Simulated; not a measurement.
Reactions of `B[O][GaH2]`.

Isolated molecules relaxed with PBE0-D4/def2-TZVP; ΔE leaves out vibrations. CBS: MP2 limit from def2 TZ/QZ plus the TZ coupled-cluster correction, frozen cores. This one scheme is used for every species. DFT in def2-TZVPP. B3LYP here is the variant with VWN-RPA as its local correlation; programs differ in this. For Ga outer-core shells are correlated without core-valence functions, which leaves a few kJ/mol of doubt a bond. Scalar relativity is left out up to krypton. Each species was taken in one conformer, which may not be the lowest. Close contacts that the SMILES don't draw, and that count in the energies: Ga···S 2.53 Å in `S[PH][GaH2]`.

| reaction | MP2/CBS(def2) (kJ/mol) | B2PLYP (kJ/mol) | B3LYP-D4 (kJ/mol) | CCSD(T)/CBS(def2) (kJ/mol) |
| --- | --- | --- | --- | --- |
| `B[O][GaH2]` + `[OH][AlH][CH2]S` → `B[O][AlH][CH2]S` + `[OH][GaH2]` | -6 | -4 | -6 | -6 |
| `B[O][GaH2]` + `PS` → `S[PH][GaH2]` + `BO` | -7 | 10 | 6 | -5 |
| `B[O][GaH2]` + `CB(N)N` → `BNB(C)N` + `[OH][GaH2]` | -1 | 6 | 6 | -1 |
| `B[O][GaH2]` + CH₃NH₂ → `C[NH][GaH2]` + `BO` | 0 | 8 | 7 | 1 |
| `B[O][GaH2]` + `[GaH3]` → `[GaH2][GaH2]` + `BO` | 24 | 27 | 22 | 18 |

Largest T1 diagnostic: 0.016, for `B[O][GaH2]`.

Wall-clock times of runs on species here (4 to 13 atoms): PBE0-D4/def2-TZVPP single point (13 runs), 0.65 to 4.5 s each; PBE0-D4/def2-TZVP vibrational analysis (12 runs), 13 s to 2.9 min each. They ran on 2 to 4 threads of various AMD EPYC and Arm Neoverse processors (where recorded). Some hosts were shared with other jobs. The program was a development build.
